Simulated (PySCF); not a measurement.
Electric field gradients and quadrupole coupling constants

Ge(GeH3)2Me2, C2H12Ge3.
Z-matrix (Å and degrees, PBE0-D3(BJ)/def2-SVP geometry), rows numbered from 1:
```
Ge
Ge  1  2.4283
H   2  1.5440  1  111.11
H   2  1.5423  1  111.25  3  -120.15
H   2  1.5425  1  110.70  3   119.81
Ge  1  2.4267  2  109.01  3   176.70
H   6  1.5425  1  111.04  2    51.25
H   6  1.5424  1  111.12  2   -68.86
H   6  1.5443  1  110.99  2   171.13
C   1  1.9635  2  110.00  3    56.48
H  10  1.1003  1  110.10  2   179.23
H  10  1.0993  1  110.82  2    59.10
H  10  1.1002  1  110.14  2   -61.11
C   1  1.9639  2  109.44  3   -63.71
H  14  1.1003  1  110.21  2    59.98
H  14  1.0995  1  110.76  2   -60.14
H  14  1.1002  1  110.09  2   179.76
```

Field gradients from the PBE0/pcSseg-1 (pcSseg-2 on Ge) density (PySCF, non-relativistic), principal values in atomic units, ordered |Vxx| ≤ |Vyy| ≤ |Vzz|:

```json
{"atom": "Ge1", "Vxx": "-0.0249", "Vyy": "-0.3616", "Vzz": "0.3865"}
{"atom": "Ge2", "Vxx": "-0.0141", "Vyy": "-0.0272", "Vzz": "0.0413"}
{"atom": "Ge6", "Vxx": "-0.0112", "Vyy": "-0.0322", "Vzz": "0.0433"}
```

**Question.** Find the asymmetry η = (Vxx − Vyy)/Vzz and the couplings χ = eQV/h (234.96 MHz × Q in barn × V in au), with Q(73Ge) = −0.196 b.

**Answer.** 
| atom | environment | nucleus | η | χzz (MHz) | χxx (MHz) | χyy (MHz) |
| --- | --- | --- | --- | --- | --- | --- |
| Ge1 | germanium bonded to 2 C and 2 Ge | 73Ge | 0.87 | -17.80 | 1.15 | 16.65 |
| Ge2 | germanium bonded to Ge and 3 H | 73Ge | 0.32 | -1.904 | 0.649 | 1.255 |
| Ge6 | germanium bonded to Ge and 3 H | 73Ge | 0.49 | -1.996 | 0.514 | 1.483 |

The tensor is traceless: Vxx + Vyy + Vzz = 0.

**Question.** What is Vzz at Ge6 in SI units (1 au = 9.71736 × 10²¹ V/m²)?

**Answer.** 0.0433 au = 0.421 × 10²¹ V/m².

**Question.** What couplings would deuterons (Q(2H) = 0.00286 b) have in place of the hydrogens, at this geometry?

**Answer.** 
```csv
atom,bonded to,bond length (Å),Vzz (au),η,χzz (kHz)
H3,Ge2,1.544,0.1388,0.02,93
H4,Ge2,1.542,0.1395,0.02,94
H5,Ge2,1.542,0.1394,0.02,94
H7,Ge6,1.542,0.1394,0.02,94
H8,Ge6,1.542,0.1395,0.02,94
H9,Ge6,1.544,0.1387,0.02,93
H11,C10,1.100,0.2972,0.02,200
H12,C10,1.099,0.2983,0.02,200
H13,C10,1.100,0.2974,0.02,200
H15,C14,1.100,0.2972,0.02,200
H16,C14,1.099,0.2982,0.02,200
H17,C14,1.100,0.2974,0.02,200
```

Geometry: PBE0-D3(BJ)/def2-SVP; no solvent, vibrations or thermal averaging. The calculation is non-relativistic, for germanium too. With so small a basis the couplings can be 20 % off.

These values come from a run that also computed NMR shieldings. On Intel Xeon at 2.50 GHz, one thread, shared host with 64 logical CPUs at a one-minute load of 50, this took 3.4 min wall (grids of density and orbitals included) and 1.5 GiB of memory at its peak.
